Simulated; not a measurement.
`BB[SiH2]C` + `BCO` → `BC(O)[SiH2]C` + `BB`  (formal exchange of groups at the Si–B bond)

Isolated molecules relaxed with PBE0-D4/def2-TZVP; ΔE leaves out vibrations. CBS: MP2 limit from def2 TZ/QZ plus the TZ coupled-cluster correction, frozen cores. DFT in def2-TZVPP. Each species was taken in one conformer, which may not be the lowest. Close contacts that the SMILES don't draw, and that count in the energies: O···B 1.68 Å in `BCO`.

| level | ΔE (eV) |
| --- | --- |
| r2SCAN | -0.02 |
| HF/def2-TZVPP | -0.32 |

(1) What does CCSD(T)/CBS give? (Estimate.)

Largest T1 diagnostic among the species: 0.013.

Answers

(1) The program gave: -0.09 eV. The listed levels differ from it by 0.07, -0.23 eV.

From PBE to PBE0 (25 % exact exchange), in def2-TZVPP and without D4, ΔE moves by −0.06 eV. The D4 term adds −0.06 eV with B3LYP and −0.04 eV with PBE0; it sums over pairs of atoms, weighted by their polarisabilities, and B3LYP, whose exchange is more repulsive, gets the larger term.

B3LYP here is the variant with VWN-RPA as its local correlation; programs differ in this.

CCSD(T)/CBS has its own doubt, a few kJ/mol and more with outer-core shells, so smaller differences from it don't rank the levels.

Wall-clock times of runs on species here (6 to 14 atoms): PBE0-D4/def2-TZVPP single point (4 runs), 0.75 to 4.3 s each; CCSD(T)/def2-TZVPP single point (4 runs), 2.3 s to 10 min each. They ran on 2 to 4 threads of Arm Neoverse V1 or Arm Neoverse V2. The hosts were shared, and the program was a development build.
